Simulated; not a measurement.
All-electron atom: Sg2+ in [Rn] 5f14 6d3 7s1 (the NIST ground configuration).

All-electron calculation, scalar-relativistic Kohn-Sham, PBE, spin-unpolarised, spherical densities, finite nucleus; Fermi nuclear charge, rms radius 5.97 fm (estimated from 0.836 A^(1/3) + 0.57 fm). Program: a radial shooting solver on a logarithmic mesh with Libxc functionals.

Energy parts (hartree):
part                        energy
total                  -40453.4575
kinetic                 51248.2306
electron-nucleus      -105692.7667
Hartree                 14604.7034
exchange-correlation     -613.6247

Orbitals (lengths in bohr, moments of r in powers of bohr; <r^-3> diverges for s and p1/2; r(90%) holds 90 % of the orbital's charge):
\begin{tabular}{lrrrrrr}
orbital & occ. & eigenvalue (hartree) & r(90%) & <r^4> & <r^-3> & <r^2> \\ \hline
1s & 2 & -6090.057 & 0.0205 & 8.798e-08 & - & 0.0001702 \\
2s & 2 & -1207.691 & 0.0718 & 0.00001112 & - & 0.002493 \\
2p & 6 & -941.5406 & 0.0734 & 0.00001216 & 89220 & 0.002455 \\
3s & 2 & -318.8544 & 0.174 & 0.0003926 & - & 0.01609 \\
3p & 6 & -247.1837 & 0.189 & 0.0005379 & 22920 & 0.01853 \\
3d & 10 & -198.3736 & 0.179 & 0.0004271 & 2179 & 0.01569 \\
4s & 2 & -88.43787 & 0.362 & 0.007439 & - & 0.07227 \\
4p & 6 & -65.18171 & 0.403 & 0.01138 & 6482 & 0.08872 \\
4d & 10 & -46.57972 & 0.425 & 0.01387 & 576.2 & 0.09568 \\
4f & 14 & -28.51905 & 0.421 & 0.01322 & 134.5 & 0.08818 \\
5s & 2 & -21.93896 & 0.712 & 0.1138 & - & 0.2862 \\
5p & 6 & -14.34186 & 0.821 & 0.2006 & 1761 & 0.3767 \\
5d & 10 & -7.77233 & 0.957 & 0.3657 & 134.5 & 0.4963 \\
6s & 2 & -3.99538 & 1.53 & 2.406 & - & 1.300 \\
6p & 6 & -2.14299 & 1.96 & 6.409 & 295.8 & 2.081 \\
5f & 14 & -1.76078 & 1.33 & 1.426 & 19.78 & 0.8782 \\
7s & 1 & -0.79936 & 3.81 & 90.91 & - & 7.920 \\
6d & 3 & -0.74029 & 3.10 & 39.72 & 11.21 & 4.880 \\
\end{tabular}

The highest occupied level is 6d at -20.144 eV. For comparison, the ionisation energy in NIST's Atomic Spectra Database is 25.8 eV (semi-empirical). In exact Kohn-Sham theory the highest level is minus the ionisation energy, but local and semilocal functionals leave it too shallow, through self-interaction and a potential that decays too fast; potentials with the right tail come closer. Summed over all electrons, <r^2> = 60.93 bohr^2, which gives a Langevin (diamagnetic) susceptibility term of -48.3 x 10^-6 cm^3/mol. The density falls to 0.001 e/bohr^3 at r = 4.08 bohr.

Beside tabulated values, note that spin-unpolarised runs miss the spin-polarisation part of the exchange energy of open shells, and scalar-relativistic runs lack spin-orbit coupling.

Cost: the calculation behind this took 0.18 s of wall time on one thread (processor not recorded).
